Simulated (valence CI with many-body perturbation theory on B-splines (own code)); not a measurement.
**Db⁸⁹⁺: electric-dipole lines**

Computed by configuration interaction combined with many-body perturbation theory (CI+MBPT): six valence electrons over a frozen Dirac-Fock core [Ne], radial functions for each j: 9 s, 9 p, 8 d, 6 f, 3 g, 1 h, with the one-electron correlation potential Σ1 (screened to all orders), the two-electron term Σ2, the three-electron term Σ3, Breit, model QED; selected single and double excitations, second order for the rest, scaled by the run's own slope (own B-spline code, finite nucleus).

The last digits are not significant, and no measured levels were compared; by estimate large intervals hold to a few tenths of a per cent, small ones and those within an open d or f shell to about a per cent. Among the levels kept, up to 1500 cm⁻¹ of a level comes from second order outside the variational space, and about a tenth of that is noise between levels of different J, which matters for small intervals.

Lines 51 to 100 of 175 in falling wavelength, among levels below 209.94 Ry, chosen from the strongest by gf and those to the six lowest levels. Wavelengths and rates use the calculated energies. Electric multipoles are in the length gauge with retardation, E1 and E2 with the static RPA response of the core. Weak lines are less certain than strong ones. Lines between different terms over intervals too small for the method are left out, as are lines whose strength nearly cancels. The highest levels of a list are the least certain.

Levels are named by their leading jj configuration (3d3/2^4 stands for four electrons in 3d with j = 3/2), which in mixed levels can hold well under half, so a name can repeat and another be missing. Letters in brackets count levels of one name in rising energy.

```tsv
λ vac (Å)	Upper	Lower	A (s⁻¹)	S (a.u.)
34.22	(3s 3p1/2^2 3p3/2^2 3d3/2) J=1 [b]	(3s^2 3p1/2 3p3/2^2 3d3/2) J=2 [a]	4.09e+10	2.43e-03
33.98	(3s^2 3p1/2^2 3d3/2 3d5/2) J=1	(3s^2 3p1/2^2 3p3/2 3d5/2) J=1	7.95e+09	4.62e-04
33.94	(3s 3p1/2^2 3p3/2^2 3d3/2) J=3	(3s 3p1/2^2 3p3/2^3) J=2	2.75e+10	3.71e-03
33.93	(3s^2 3p1/2 3p3/2 3d3/2^2) J=1	(3s^2 3p1/2 3p3/2^2 3d3/2) J=1 [b]	3.66e+10	2.12e-03
33.85	(3s^2 3p1/2 3p3/2 3d3/2^2) J=2	(3s^2 3p1/2 3p3/2^2 3d3/2) J=2 [a]	7.46e+09	7.15e-04
33.75	(3s 3p1/2^2 3p3/2^2 3d3/2) J=0	(3s^2 3p1/2 3p3/2^2 3d3/2) J=1 [b]	2.28e+11	4.32e-03
33.31	(3s^2 3p1/2^2 3p3/2 3d3/2) J=2	(3s^2 3p1/2^2 3p3/2^2) J=2	2.33e+10	2.13e-03
33.15	(3s^2 3p1/2^2 3d3/2 3d5/2) J=2	(3s^2 3p1/2^2 3p3/2 3d5/2) J=3	1.72e+10	1.55e-03
33.14	(3s^2 3p1/2^2 3d3/2^2) J=2	(3s^2 3p1/2^2 3p3/2 3d3/2) J=1	2.23e+10	2.01e-03
33.10	(3s 3p1/2^2 3p3/2^2 3d3/2) J=1 [b]	(3s^2 3p1/2 3p3/2^2 3d3/2) J=1 [a]	1.75e+10	9.37e-04
33.07	(3s^2 3p1/2^2 3d3/2^2) J=2	(3s^2 3p1/2^2 3p3/2 3d3/2) J=3	1.93e+10	1.72e-03
33.01	(3s 3p1/2^2 3p3/2^2 3d3/2) J=1 [c]	(3s^2 3p1/2 3p3/2^2 3d3/2) J=2 [b]	1.77e+10	9.45e-04
32.70	(3s^2 3p1/2^2 3d3/2 3d5/2) J=4	(3s^2 3p1/2^2 3p3/2 3d5/2) J=3	9.54e+09	1.48e-03
32.62	(3s 3p1/2^2 3p3/2^2 3d3/2) J=2 [b]	(3s^2 3p1/2 3p3/2^2 3d3/2) J=1 [b]	1.17e+10	1.00e-03
32.45	(3s 3p1/2^2 3p3/2^2 3d3/2) J=2 [c]	(3s^2 3p1/2 3p3/2^2 3d3/2) J=2 [b]	9.65e+09	8.13e-04
32.37	(3s 3p1/2^2 3p3/2^2 3d3/2) J=2 [b]	(3s^2 3p1/2 3p3/2^2 3d3/2) J=3 [a]	2.14e+10	1.79e-03
32.34	(3s^2 3p1/2^2 3d3/2 3d5/2) J=3	(3s^2 3p1/2^2 3p3/2 3d5/2) J=2	1.64e+10	1.92e-03
32.16	(3s^2 3p1/2 3p3/2 3d3/2^2) J=4	(3s^2 3p1/2 3p3/2^2 3d3/2) J=4	1.31e+10	1.93e-03
32.12	(3s^2 3p1/2^2 3p3/2 3d3/2) J=3	(3s^2 3p1/2^2 3p3/2^2) J=2	9.54e+09	1.09e-03
32.10	(3s^2 3p1/2 3p3/2 3d3/2^2) J=3 [b]	(3s^2 3p1/2 3p3/2^2 3d3/2) J=4	1.17e+10	1.33e-03
32.08	(3s^2 3p1/2 3p3/2^2 3d3/2) J=2 [b]	(3s^2 3p1/2 3p3/2^3) J=2	1.34e+10	1.09e-03
32.05	(3s^2 3p1/2^2 3p3/2 3d3/2) J=1	(3s^2 3p1/2^2 3p3/2^2) J=2	3.66e+10	1.79e-03
31.90	(3s^2 3p1/2^2 3d3/2^2) J=2	(3s^2 3p1/2^2 3p3/2 3d3/2) J=2	2.73e+10	2.18e-03
31.46	(3s^2 3p1/2 3p3/2 3d3/2^2) J=4	(3s^2 3p1/2 3p3/2^2 3d3/2) J=3 [a]	9.24e+09	1.28e-03
31.12	(3s^2 3p1/2^2 3d3/2 3d5/2) J=3	(3s^2 3p1/2^2 3p3/2 3d5/2) J=4	1.27e+10	1.32e-03
30.59	(3s^2 3p1/2 3p3/2 3d3/2^2) J=3 [b]	(3s^2 3p1/2 3p3/2^2 3d3/2) J=2 [a]	1.20e+10	1.19e-03
30.51	(3s 3p1/2^2 3p3/2^2 3d3/2) J=1 [c]	(3s^2 3p1/2 3p3/2^2 3d3/2) J=1 [b]	1.56e+10	6.54e-04
30.35	(3s^2 3p1/2 3p3/2 3d3/2^2) J=3 [a]	(3s 3p1/2^2 3p3/2^3) J=2	3.50e+09	3.38e-04
30.22	(3s^2 3p1/2^2 3d3/2 3d5/2) J=1	(3s^2 3p1/2^2 3p3/2 3d5/2) J=2	2.97e+10	1.21e-03
30.21	(3s^2 3p1/2 3p3/2^2 3d3/2) J=3 [b]	(3s^2 3p1/2 3p3/2^3) J=2	4.90e+09	4.66e-04
29.83	(3s^2 3p1/2^2 3d3/2^2) J=0	(3s^2 3p1/2^2 3p3/2 3d3/2) J=1	9.54e+10	1.25e-03
29.81	(3s 3p1/2^2 3p3/2^2 3d3/2) J=2 [c]	(3s^2 3p1/2 3p3/2^2 3d3/2) J=3 [a]	4.32e+10	2.82e-03
29.53	(3s 3p1/2^2 3p3/2^2 3d3/2) J=1 [c]	(3s^2 3p1/2 3p3/2^2 3d3/2) J=2 [a]	3.11e+10	1.19e-03
29.49	(3s^2 3p1/2^2 3d3/2 3d5/2) J=4	(3s^2 3p1/2^2 3p3/2 3d5/2) J=4	3.93e+10	4.48e-03
29.41	(3s 3p1/2^2 3p3/2^2 3d3/2) J=2 [b]	(3s 3p1/2^2 3p3/2^3) J=2	7.20e+09	4.52e-04
29.08	(3s 3p1/2^2 3p3/2^2 3d3/2) J=2 [c]	(3s^2 3p1/2 3p3/2^2 3d3/2) J=2 [a]	7.26e+09	4.40e-04
28.95	(3s^2 3p1/2 3p3/2^2 3d3/2) J=2 [c]	(3s^2 3p1/2 3p3/2^3) J=2	7.17e+09	4.29e-04
27.43	(3s^2 3p1/2 3p3/2^2 3d3/2) J=1 [c]	(3s^2 3p1/2 3p3/2^3) J=1	2.29e+10	7.01e-04
26.77	(3s^2 3p1/2 3p3/2^2 3d3/2) J=1 [d]	(3s^2 3p1/2 3p3/2^3) J=2	1.18e+10	3.36e-04
16.09	(3s^2 3p1/2 3p3/2^2 3d5/2) J=1	(3s^2 3p1/2 3p3/2^3) J=2	6.02e+11	3.71e-03
15.84	(3s^2 3p1/2^2 3d5/2^2) J=2	(3s^2 3p1/2^2 3p3/2 3d5/2) J=1	1.13e+12	1.11e-02
15.83	(3s^2 3p1/2 3p3/2^2 3d5/2) J=1	(3s^2 3p1/2 3p3/2^3) J=1	3.46e+11	2.03e-03
15.78	(3s^2 3p1/2^2 3d5/2^2) J=4	(3s^2 3p1/2^2 3p3/2 3d5/2) J=3	3.04e+12	5.30e-02
15.77	(3s^2 3p1/2 3p3/2^2 3d5/2) J=0	(3s^2 3p1/2 3p3/2^3) J=1	9.23e+11	1.79e-03
15.67	(3s^2 3p1/2^2 3d3/2 3d5/2) J=3	(3s^2 3p1/2^2 3p3/2 3d3/2) J=3	3.76e+11	5.00e-03
15.62	(3s^2 3p1/2^2 3p3/2 3d5/2) J=2	(3s^2 3p1/2^2 3p3/2^2) J=2	1.39e+12	1.31e-02
15.46	(3s^2 3p1/2^2 3d5/2^2) J=2	(3s^2 3p1/2^2 3p3/2 3d5/2) J=3	5.78e+11	5.27e-03
15.41	(3s^2 3p1/2^2 3d3/2 3d5/2) J=3	(3s^2 3p1/2^2 3p3/2 3d3/2) J=2	1.72e+12	2.17e-02
15.36	(3s^2 3p1/2^2 3d3/2 3d5/2) J=2	(3s^2 3p1/2^2 3p3/2 3d3/2) J=1	1.35e+12	1.21e-02
15.35	(3s^2 3p1/2^2 3p3/2 3d5/2) J=1	(3s^2 3p1/2^2 3p3/2^2) J=0	2.16e+12	1.16e-02
```

Run time: the calculation behind this took 5.5 min (wall time) on one thread of Intel Xeon at 2.3 GHz. The host was shared, so the time is rough.
